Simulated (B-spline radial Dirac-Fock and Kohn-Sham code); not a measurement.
**X-ray form factors of polonium in several charge states**

Model: Dirac-Fock orbitals of the configuration average with a finite nucleus. Program: a B-spline atomic structure program.

Configurations: Po¹⁹⁺ [Kr] 4d10 4f14 5s2 5p3; Po²¹⁺ [Kr] 4d10 4f14 5s2 5p1; Po²³⁺ [Kr] 4d10 4f14 5s1. The first column is f₀ of Po¹⁹⁺, the others are differences from it.

```
s (Å⁻¹)   Po¹⁹⁺  Δ Po²¹⁺  Δ Po²³⁺
      0  65.000   -2.000   -4.000
    0.1  64.255   -1.882   -3.778
    0.2  62.121   -1.561   -3.169
    0.3  58.870   -1.118   -2.321
    0.4  54.874   -0.657   -1.421
    0.5  50.514   -0.264   -0.633
    0.7  41.899   +0.152   +0.265
    0.9  34.482   +0.158   +0.346
    1.1  28.579   +0.029   +0.102
    1.4  22.234   -0.068   -0.132
```

Values without a named source are computed, but for edge energies of neutral atoms, which are taken from tables.
